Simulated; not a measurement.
Bh, configuration [Rn] 5f12 6d7 7s1 7p1 (not the ground configuration).

Calculated with a radial shooting solver on a logarithmic mesh with Libxc functionals: scalar-relativistic Kohn-Sham, PBE, spin-polarised, spherical densities, finite nucleus; open shells are filled with parallel spins first (spin-orbit coupling, left out, can overturn this in heavy ions); Fermi nuclear charge, rms radius 5.97 fm (estimated from 0.836 A^(1/3) + 0.57 fm).

Energy parts (eV):
total: -1128646.54
kinetic: 1439504.26
electron-nucleus: -2957808.46
Hartree: 406644.69
exchange-correlation: -16987.03

Orbitals (lengths in bohr, moments of r in powers of bohr; <r^-3> diverges for s and p1/2; r(max) is where P^2 peaks):
| orbital | occ. | eigenvalue (eV) | r(max) | <r> | <r^-3> | <r^4> |
|---|---|---|---|---|---|---|
| 1s up | 1 | -169880.2 | 0.005940 | 0.01069 | - | 8.308e-08 |
| 1s down | 1 | -169880.2 | 0.005940 | 0.01069 | - | 8.308e-08 |
| 2s up | 1 | -33833.72 | 0.03748 | 0.04483 | - | 0.00001044 |
| 2s down | 1 | -33833.61 | 0.03748 | 0.04483 | - | 0.00001044 |
| 2p up | 3 | -26227.71 | 0.03389 | 0.04412 | 93240 | 0.00001161 |
| 2p down | 3 | -26227.60 | 0.03389 | 0.04412 | 93240 | 0.00001160 |
| 3s up | 1 | -8958.320 | 0.1077 | 0.1165 | - | 0.0003689 |
| 3s down | 1 | -8957.830 | 0.1077 | 0.1165 | - | 0.0003689 |
| 3p up | 3 | -6913.646 | 0.1147 | 0.1247 | 24050 | 0.0005119 |
| 3p down | 3 | -6913.108 | 0.1147 | 0.1247 | 24050 | 0.0005119 |
| 3d up | 5 | -5546.732 | 0.09468 | 0.1146 | 2257 | 0.0004076 |
| 3d down | 5 | -5546.264 | 0.09468 | 0.1146 | 2257 | 0.0004075 |
| 4s up | 1 | -2498.406 | 0.2386 | 0.2489 | - | 0.006966 |
| 4s down | 1 | -2498.034 | 0.2386 | 0.2489 | - | 0.006966 |
| 4p up | 3 | -1835.130 | 0.2632 | 0.2757 | 6835 | 0.01076 |
| 4p down | 3 | -1834.821 | 0.2632 | 0.2757 | 6834 | 0.01075 |
| 4d up | 5 | -1314.309 | 0.2657 | 0.2846 | 600.7 | 0.01311 |
| 4d down | 5 | -1313.952 | 0.2657 | 0.2846 | 600.7 | 0.01310 |
| 4f up | 7 | -812.5417 | 0.2250 | 0.2719 | 140.5 | 0.01237 |
| 4f down | 7 | -812.0252 | 0.2250 | 0.2719 | 140.5 | 0.01236 |
| 5s up | 1 | -625.4225 | 0.4789 | 0.4961 | - | 0.1050 |
| 5s down | 1 | -623.9988 | 0.4787 | 0.4959 | - | 0.1048 |
| 5p up | 3 | -407.5877 | 0.5426 | 0.5682 | 1882 | 0.1846 |
| 5p down | 3 | -405.9005 | 0.5424 | 0.5679 | 1885 | 0.1843 |
| 5d up | 5 | -221.7755 | 0.5988 | 0.6448 | 144.1 | 0.3262 |
| 5d down | 5 | -219.9662 | 0.5985 | 0.6445 | 144.3 | 0.3257 |
| 5f up | 7 | -50.1691 | 0.6784 | 0.8040 | 22.83 | 0.9980 |
| 5f down | 5 | -48.2578 | 0.6780 | 0.8028 | 22.89 | 0.9886 |
| 6s up | 1 | -108.1114 | 0.9650 | 1.034 | - | 2.007 |
| 6s down | 1 | -106.2163 | 0.9646 | 1.033 | - | 1.993 |
| 6p up | 3 | -51.7249 | 1.166 | 1.292 | 349.5 | 5.149 |
| 6p down | 3 | -49.6008 | 1.164 | 1.288 | 352.8 | 5.071 |
| 6d up | 5 | -8.8588 | 1.565 | 1.959 | 13.70 | 36.06 |
| 6d down | 2 | -6.4154 | 1.555 | 1.980 | 13.74 | 40.31 |
| 7s up | 1 | -10.0144 | 2.308 | 2.677 | - | 101.1 |
| 7s down | 0 | -7.6848 | 2.331 | 2.761 | - | 119.3 |
| 7p up | 1 | -2.4266 | 3.410 | 4.309 | 22.60 | 826.6 |

The highest occupied level is 7p up at -2.427 eV. The configuration is held as typed, so some empty levels lie below it. The spin density at the nucleus is 922 e/bohr^3 (1s 2, 2s -8, 3s -24, 4s 29, 5s -66, 6s -21, 7s 1010). Summed over all electrons, <r^2> = 94.54 bohr^2, which gives a Langevin (diamagnetic) susceptibility term of -74.9 x 10^-6 cm^3/mol.

Timing: the calculation behind this took 0.38 s of wall time on one thread (processor not recorded).
